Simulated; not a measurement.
All-electron atom: O3+ in [He] 2s2 2p0.75 3s0.25 (fractional occupations, a model configuration). Method: non-relativistic Kohn-Sham, TPSS, spin-polarised, spherical densities, point nucleus; open shells are filled with parallel spins first; meta-GGA in the generalised Kohn-Sham scheme; computed with a radial shooting solver on a logarithmic mesh with Libxc functionals.

Local quantities along the radius. ELF = 1/(1 + alpha^2) is the electron localisation function; alpha = (tau - tau_W)/tau_unif compares the Pauli kinetic energy density with that of the uniform gas (summed over spins); 4 pi r^2 rho is in e/bohr; s = |grad rho|/(2 (3 pi^2)^(1/3) rho^(4/3)) is the reduced gradient.

r (bohr),ELF,alpha,4 pi r^2 rho,s
0.01249,1.000,0.001135,0.5133,0.4037
0.01575,1.000,0.001222,0.7749,0.4106
0.0197,1.000,0.001339,1.139,0.4192
0.02484,1.000,0.001510,1.668,0.4305
0.03133,1.000,0.001762,2.392,0.4452
0.0392,1.000,0.002133,3.303,0.4637
0.04943,1.000,0.002749,4.464,0.4888
0.06234,1.000,0.003811,5.783,0.5222
0.07799,1.000,0.005707,7.063,0.5658
0.09836,1.000,0.009723,8.142,0.6279
0.124,1.000,0.01912,8.642,0.7156
0.1552,0.998,0.04328,8.303,0.8372
0.1957,0.985,0.1228,7.036,1.020
0.2468,0.846,0.4271,5.156,1.267
0.3088,0.294,1.549,3.398,1.465
0.3894,0.063,3.851,2.324,1.176
0.4911,0.115,2.769,2.268,0.4717
0.6144,0.571,0.8659,2.785,0.3561
0.7748,0.900,0.3335,3.094,0.5702
0.9771,0.935,0.2630,2.675,0.8939
1.222,0.854,0.4129,1.716,1.382
1.542,0.329,1.427,0.7796,2.113
1.944,0.042,4.773,0.3044,2.561
2.432,0.088,3.222,0.1606,2.113
3.068,0.652,0.7303,0.09548,2.718
3.869,0.978,0.1515,0.03913,4.968
4.84,0.999,0.03805,0.009140,10.70
6.104,1.000,0.01131,0.0009105,29.56

On this mesh the ELF has minima near r = 0.44, 2.2 bohr, which separate the shells, and maxima near 0.98 (0.94).

The run behind this needed 0.17 s (wall time) on one thread of Arm Neoverse N1. The host was shared with other jobs, which can slow a run.
